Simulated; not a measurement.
Reaction (formal exchange of groups at the Sn–N bond): `[CH3][Sn][NH2]` + `CCOCF` → `[CH3][Sn][F]` + `CCOCN`

Gas-phase electronic energies from the program, PBE0-D4/def2-TZVP geometries. CCSD(T)/CBS adds triple-zeta CCSD(T) − MP2 to the extrapolated MP2 energy (def2 sets, frozen cores). DFT in def2-TZVPP. Elements past krypton have def2 core potentials. For Sn outer-core shells are correlated without core-valence functions, which leaves a few kJ/mol of doubt a bond. Each species was taken in one conformer, which may not be the lowest.

| level | ΔE (kcal/mol) |
| --- | --- |
| PBE0 | -14.2 |
| CCSD(T)/def2-TZVPP | -12.5 |
| MP2/CBS(def2) | -14.8 |
| CCSD/CBS(def2) | -14.8 |

Q: What does CCSD(T)/CBS give? (Best estimate.)

A: Computed: -14.3 kcal/mol. The listed levels differ from it by 0.1, 1.8, -0.5, -0.5 kcal/mol.

Largest T1 diagnostic among the species: 0.016.

In def2-TZVPP, CCSD(T) changes the Hartree–Fock value by +1.8 kcal/mol (the triples alone add +0.5 kcal/mol) and MP2 changes it by +1.3 kcal/mol.

CCSD(T)/CBS has its own doubt, a few kJ/mol and more with outer-core shells, so smaller differences from it don't rank the levels.

Wall times of runs on species here (6 to 14 atoms): PBE0-D4/def2-TZVPP single point (4 runs), 1.4 to 3.2 s each; CCSD(T)/def2-TZVPP single point (4 runs), 22 s to 5 min each. They ran on 2 to 4 threads of Arm Neoverse V1 or Arm Neoverse V2 (where recorded). Some hosts were shared with other jobs. The program was a development build.
